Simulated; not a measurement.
S7+, 9 electrons, occupied as [He] 2s2 2p5.

Method: non-relativistic Kohn-Sham, PBE, spin-polarised, spherical densities, point nucleus; open shells are filled with parallel spins first; computed with a radial shooting solver on a logarithmic mesh with Libxc functionals.

Energy parts (Ry):
total: -754.88096
kinetic: 754.24157
electron-nucleus: -1690.56175
Hartree: 223.99387
exchange-correlation: -42.55465

Orbitals (lengths in bohr, moments of r in powers of bohr; <r^-3> diverges for s and p1/2; r(max) is where P^2 peaks):
orbital,occ.,eigenvalue (Ry),r(max),<r^-3>
1s up,1,-188.8388,0.06370,-
1s down,1,-188.6884,0.06368,-
2s up,1,-26.47335,0.3824,-
2s down,1,-26.19058,0.3833,-
2p up,3,-22.73334,0.3165,88.38
2p down,2,-22.41155,0.3178,87.59

The highest occupied level is 2p down at -304.92 eV. Summed over all electrons, <r^2> = 1.625 bohr^2, which gives a Langevin (diamagnetic) susceptibility term of -1.29 x 10^-6 cm^3/mol. The electron density at the nucleus is 2673 e/bohr^3. For comparison, the ionisation energy in NIST's Atomic Spectra Database is 328.79 eV (measured). In exact Kohn-Sham theory the highest level is minus the ionisation energy, but local and semilocal functionals leave it too shallow, through self-interaction and a potential that decays too fast; potentials with the right tail come closer. Spin moment in Bohr magnetons: 1.

The run behind this took 0.1 s (wall time) on one thread (processor not recorded).
